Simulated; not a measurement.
Results of a calculation; reference values are marked as such.
Problem. Valence configurations of Np+ (all share [Rn]). Code: a radial shooting solver on a logarithmic mesh with Libxc functionals. Model: non-relativistic Kohn-Sham, r2SCAN, spin-unpolarised, spherical densities, point nucleus; meta-GGA in the generalised Kohn-Sham scheme; relativity is left out, which matters for an element this heavy. Order these by energy: 5f3 6d1 7s1 7p1; 5f3 6d1 7s2; 5f4 7s2; 5f4 6d1 7s1; 5f4 6d2; 5f4.5 6d0.5 7s1; 5f3 6d2 7s1; 5f5 7s1; 5f2 6d3 7s1; 5f3.5 6d1 7s1 7p0.5.

Solution. From the lowest, in eV above it: 5f5 7s1 0.000; 5f4.5 6d0.5 7s1 2.826; 5f4 6d2 5.351; 5f4 6d1 7s1 6.338; 5f4 7s2 7.697; 5f3.5 6d1 7s1 7p0.5 12.803; 5f3 6d2 7s1 15.510; 5f3 6d1 7s2 17.743; 5f3 6d1 7s1 7p1 20.787; 5f2 6d3 7s1 27.676. NIST lists [Rn] 5f4 6d1 7s1 as the ground configuration; this level of theory puts 5f5 7s1 lower, by 6.338 eV. The energies are those of spherical spin-averaged densities, not of single terms. Relativity is left out, which favours d and f over s occupation in heavy atoms.

Timing: 10 timed runs behind this took 0.18 to 0.2 s of wall time each (median 0.19 s), on one thread (processor not recorded).
